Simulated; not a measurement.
Relaxation of C2H6BNS (11 atoms, charge 0, multiplicity 1), to a largest force component of 0.015 eV/Å in at most 40 steps.

All numbers below come from an electronic-structure code, RKS PBE0-D4/def2-SVP.

```xyz
11
Properties=species:S:1:pos:R:3
B -1.402 0.400 0.754
C -0.088 -0.297 0.527
N 0.051 -1.451 1.045
C 1.058 0.328 -0.341
S 0.869 -0.342 -2.049
H -2.298 -0.032 1.400
H -1.619 1.497 0.241
H 0.995 -1.969 0.919
H 1.992 0.093 0.113
H 0.889 1.425 -0.340
H -0.383 0.290 -2.248
```

Task: Where does it end, and by what steps?

Result: It did not converge within its limit. After 39 steps the energy has fallen by 0.799 eV; H9 moved furthest, 1.98 Å. Joined: B1–S5 (3.68 → 2.18 Å).

```
step  energy less start (eV)  largest force component (eV/Å)  accepted
   0                  0.0000                           3.146       yes
   2                 -0.3432                           1.294       yes
   4                 -0.4201                           0.210       yes
   6                 -0.4422                           0.218       yes
   8                 -0.4523                           0.259       yes
  10                 -0.4717                           0.288       yes
  12                 -0.4877                           0.319       yes
  14                 -0.5131                           0.224       yes
  16                 -0.5428                           0.564       yes
  18                 -0.5827                           0.443       yes
  20                 -0.7005                           0.560       yes
  22                 -0.7452                           0.271       yes
  24                 -0.7547                           0.135       yes
  26                 -0.7551                           0.516        no
  28                 -0.7624                           0.032       yes
  30                 -0.7647                           0.351        no
  32                 -0.7768                           0.082       yes
  34                 -0.7766                           0.470        no
  36                 -0.7905                           0.239       yes
  38                 -0.7867                           0.406        no
  39                 -0.7986                           0.096       yes
```

```xyz
11
Properties=species:S:1:pos:R:3
B -1.404 0.016 0.125
C 0.062 -0.235 0.726
N 0.445 -0.341 1.930
C 0.919 -0.274 -0.531
S -0.290 0.530 -1.672
H -2.009 -0.975 -0.241
H -2.063 0.978 0.458
H 1.462 -0.486 1.987
H 1.042 -1.305 -0.911
H 1.902 0.229 -0.521
H 0.000 1.807 -1.329
```

Time of the run: 120 s on 2 threads of Intel(R) Xeon(R) Platinum 8488C (Sapphire Rapids), on a shared host, peak memory 0.24 GiB.
